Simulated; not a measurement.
All-electron atom: Ra in [Rn] 7s1 7p1 (not the ground configuration). Calculated with a radial shooting solver on a logarithmic mesh with Libxc functionals: scalar-relativistic Kohn-Sham, exchange-only r2SCAN, spin-polarised, spherical densities, finite nucleus; open shells are filled with parallel spins first (spin-orbit coupling, left out, can overturn this in heavy ions); meta-GGA in the generalised Kohn-Sham scheme; Fermi nuclear charge, rms radius 5.7211 fm.

Local quantities along the radius. ELF = 1/(1 + alpha^2) is the electron localisation function; alpha = (tau - tau_W)/tau_unif compares the Pauli kinetic energy density with that of the uniform gas (summed over spins); 4 pi r^2 rho is in e/bohr; s = |grad rho|/(2 (3 pi^2)^(1/3) rho^(4/3)) is the reduced gradient. tau is taken from the large components.

r (bohr)     ELF    alpha  4 pi r^2 rho       s
0.0009338  1.000  0.02116         15.96  0.9557
0.001307   0.999  0.02425         25.05  0.8178
0.001829   0.999  0.02925         38.23  0.7225
0.002538   0.999  0.03744         55.69  0.6639
0.003552   0.997  0.05257         77.77  0.6354
0.004971   0.993  0.08276         101.1  0.6370
0.0069     0.979   0.1482         119.2  0.6668
0.009656   0.909   0.3160         125.4  0.7177
0.01351    0.646   0.7409         117.8  0.7351
0.01876    0.356    1.346         110.6  0.5818
0.02625    0.426    1.160         126.4  0.3227
0.03673    0.698   0.6583         161.1  0.3039
0.05099    0.702   0.6513         166.9  0.4333
0.07135    0.391    1.249         137.8  0.4295
0.09984    0.493    1.015         147.4  0.2052
0.1386     0.709   0.6413         158.4  0.3427
0.1939     0.355    1.348         105.2  0.4431
0.2714     0.531   0.9392         107.0  0.1510
0.3767     0.701   0.6536         100.4  0.3879
0.5272     0.336    1.407         47.07  0.5367
0.7318     0.579   0.8535         33.28  0.3412
1.024      0.556   0.8934         20.11  0.5982
1.433      0.371    1.301         9.384  0.5819
1.989      0.712   0.6360         5.552  0.6890
2.784      0.456    1.091         1.932   1.313
3.895      0.163    2.266        0.5769   1.116
5.407      0.761   0.5599        0.4308  0.8586
7.567      0.648   0.7366        0.2010   1.857
10.59      0.145    2.424       0.03416   4.685
14.7       0.006    13.37      0.002107   14.58

On this mesh the ELF has minima near r = 0.022, 0.084, 0.23, 0.53, 1.4, 3.3 bohr, which separate the shells, and maxima near 0.043 (0.74), 0.14 (0.71), 0.38 (0.70), 0.87 (0.66), 2.0 (0.71), 6.4 (0.76).

The run behind this took 0.35 s of wall time on one thread of Arm Neoverse N1. The host was shared, so the time is rough.
